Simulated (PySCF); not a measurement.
Core levels of `[CH3][Tc](=[O])(=[O])(=[O])<-[OH2]`, CH5O4Tc

Cartesian coordinates in Å; atom numbers follow the order of the lines, from 1:
```xyz
11

Tc   -0.0399    0.1717   -0.0762
C     0.1348    0.1937    1.9777
H    -0.8578    0.3792    2.4117
H     0.8314    0.9949    2.2620
H     0.5191   -0.7826    2.3053
O    -0.2098    0.0150   -2.6947
H    -0.7264   -0.7932   -2.8061
H     0.6911   -0.2392   -2.9323
O     1.5387   -0.1395   -0.5384
O    -0.6006    1.7127   -0.3696
O    -1.1411   -1.0685   -0.3014
```

Calculated values (PySCF 2.14.0): core levels, PBE0/pcSseg-1 (x2c-TZVPall-2c with s functions decontracted on Tc), no solvent, Gaussian nuclear model, PBE0-D3(BJ)/def2-SVP geometry.

Spinor energies are not binding energies: they lack relaxation and carry the functional's self-interaction error, while the splittings of deep shells compare well with spectra.

Task: List the spinor energies −ε of Tc1 between 25 eV and 9 keV with their spin–orbit splittings (2c X2C, spin–orbit coupling included (SNSO)).

Result: 
```
shell  −ε (eV)  splitting (eV)
   2s   3006.5                
2p1/2   2770.1          118.03
2p3/2   2652.0                
   3s    534.3                
3p1/2    443.2           20.01
3p3/2    423.2                
3d3/2   262.15            3.77
3d5/2   258.38                
   4s    80.00                
4p1/2    52.85            3.00
4p3/2    49.85
```

Timing: the PySCF run behind this (11 atoms in its input) took 3.4 min of wall time on one thread of Arm Neoverse V1, with a peak memory of 1.4 GiB. The host was shared with other jobs, which can slow a run.
